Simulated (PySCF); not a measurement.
Isomers of C6H10O. Theory: TDDFT PBE0/def2-SVPD, vertical, gas phase, core orbitals frozen in the response in PySCF. Geometries: GFN2-xTB; one conformer of each isolated species. Triplets are in the Tamm–Dancoff approximation.

A. `C=CC[C@@H](C)C=O`
B. `C=CCC(=C)OC`
C. `CO[C@@H]1C=C[C@@H]1C`
D. `C1(CC(C1)=C)OC`

Lowest singlet levels (six at most, fewer where fewer were computed) with oscillator strengths:

1. 194 nm (f 0.017); 183 nm (f 0.202); 179 nm (f 0.064); 176 nm (f 0.002); 170 nm (f 0.058); 168 nm (f 0.002); T1 4.24 eV
2. 207 nm (f 0.002); 179 nm (f 0.145); 177 nm (f 0.016); 171 nm (f 0.023); 168 nm (f 0.077); 166 nm (f 0.002); T1 4.32 eV
3. 296 nm (f 0.001); 204 nm (f 0.017); 196 nm (f 0.042); 179 nm (f 0.011); 170 nm (f 0.003); 169 nm (f 0.032); T1 3.56 eV
4. 210 nm (f 0.057); 194 nm (f 0.020); 182 nm (f 0.050); 179 nm (f 0.098); 174 nm (f 0.037); 172 nm (f 0.078); T1 4.37 eV

Task: Match each spectrum to its molecule.

Result: 1 = D, 2 = C, 3 = A, 4 = B.
- A: S1 at 4.18 eV, HOMO→LUMO (87%), HOMO-1→LUMO (8%); Löwdin shares by element: HOMO oxygen 44%, carbon 32% or more (atoms not listed hold the other 24%); LUMO carbon 43% or more, oxygen 31%, hydrogen 6% or more (atoms not listed hold the other 20%); HOMO -7.16 and LUMO -0.81 eV.
- B: S1 at 5.92 eV, HOMO→LUMO (93%); Löwdin shares by element: HOMO carbon 59% or more, oxygen 21%, hydrogen 4% or more (atoms not listed hold the other 16%); LUMO carbon 68% or more (atoms not listed hold the other 32%); HOMO -6.65 and LUMO 0.20 eV.
- C: S1 at 5.98 eV, HOMO→LUMO (91%); Löwdin shares by element: HOMO oxygen 49%, carbon 26% or more (atoms not listed hold the other 24%); LUMO carbon 66% or more, hydrogen 12% or more (atoms not listed hold the other 21%); HOMO -7.26 and LUMO 0.12 eV.
- D: S1 at 6.39 eV, HOMO-1→LUMO (78%), HOMO→LUMO (20%); Löwdin shares by element: HOMO carbon 78% or more (atoms not listed hold the other 22%); LUMO carbon 65% or more (atoms not listed hold the other 35%); HOMO -7.14 and LUMO 0.15 eV.
B and C have S1 within 0.07 eV of each other; their strongest listed levels stand at 6.93 eV (f 0.098) and 6.91 eV (f 0.145).

Cost: 4 timed runs behind this (TDDFT PBE0/def2-SVPD; inputs of 17 atoms) needed 18 to 69 s of wall time each, on one thread of various AMD EPYC, Arm Neoverse and Intel Xeon processors. The hosts were shared with other jobs, which can slow a run.
